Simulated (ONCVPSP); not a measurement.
## Pseudopotentials across the periodic table

Generated with ld1.x 7.5 (TM, RRKJ, ultrasoft, PAW), atompaw 4.2 or ONCVPSP 4.0.1. The cutoff is in Ry: for ld1.x and atompaw files where the sum of valence levels is converged to 10 mRy in a Bessel basis, for ONCV files where the hardest occupied wave has 1 mHa per electron of residual kinetic energy. The error is the largest all-electron minus pseudo excitation energy over each file’s own test configurations (ionisations up to +4, promotions, holes and added fractions of an electron), all of which were solved. The labels leave out finer settings (local radius, basis sizes, second energies), which also bear on the numbers. Spin-polarised tests are not counted. The rows are a selection from randomly drawn settings: files with unsolved tests, undetermined cutoffs or missed reference levels are left out.

A true bound ghost makes a file unfit for plane-wave use even where its test errors are small: the radial tests pick states by their node count and pass the ghost by.

```csv
element,potential,cutoff (Ry),largest error (meV),bound ghosts
Ne,"ONCV, PBEsol, scalar-relativistic, rc 0.60/0.95/1.00 (spd), local s, core correction yes, reference 2s2 2p6, qcut 12.9/15/9.3, projectors 0/2/2",149,+555,none
Cl,"ONCV, PBEsol, non-relativistic, rc 0.60/0.65/0.70 (spd), local smoothed, core correction yes, reference 2s2 2p6 3s1 3p6, qcut 23/18.6/16, projectors 3/2/2",339,+31,none
Co,"ONCV, PBE, scalar-relativistic, rc 1.05/0.80/1.75 (spd), local smoothed, core correction no, reference 3s2 3p6 3d7 4s2, qcut 13.3/10.1/10, projectors 2/2/3",114,+582,none
Te,"ONCV, PBE, scalar-relativistic, rc 1.60/1.45/1.15 (spd), local smoothed, core correction yes, reference 4p6 4d10 5s1 5p5, qcut 3.5/8.8/10.7, projectors 2/2/3",96,-28,s
W,"ONCV, PBE, scalar-relativistic, rc 1.60/1.75/2.40/0.85 (spdf), local smoothed, core correction yes, reference 4f14 5s2 5p6 5d4 6s2, qcut 6.1/6.3/6.3/20.4, projectors 2/2/2/2",362,-13,s
Po,"ONCV, PW91, fully relativistic, rc 1.35/1.25/1.65 (spd), local smoothed, core correction yes, reference 5s2 5p6 5d10 6s2 6p4, qcut 8.3/8.9/8.5, projectors 2/2/1",73,-3.1,none
```

Question: Fill in the row for Bk: ONCV, PBEsol, scalar-relativistic, rc 2.00/2.30/2.45 (spd), local smoothed, core correction no, reference 6s2 6p6 6d1 7s1, qcut 7/4.9/3.7, projectors 2/3/1.

Answer: cutoff 32 Ry, largest error -42 meV, bound ghosts: none.

Question: Fill in the row for He: ONCV, PBE, scalar-relativistic, rc 0.40/0.40 (sp), local smoothed, core correction no, reference 1s1, qcut 15.2/17.2, projectors 1/2.

Answer: cutoff 214 Ry, largest error +6.4 meV, bound ghosts: none.

Question: Fill in the row for Hg: ONCV, PBE, scalar-relativistic, rc 1.60/1.50/2.20 (spd), local p, core correction yes, reference 5s2 5p6 5d10 6s0.5, qcut 6.5/11.5/7.7, projectors 2/0/2.

Answer: cutoff 75 Ry, largest error -5.1 meV, bound ghosts: none.

Run times: 9 timed runs behind this needed 2 to 6.3 s of wall time each (median 4.7 s), on one thread (processor not recorded).
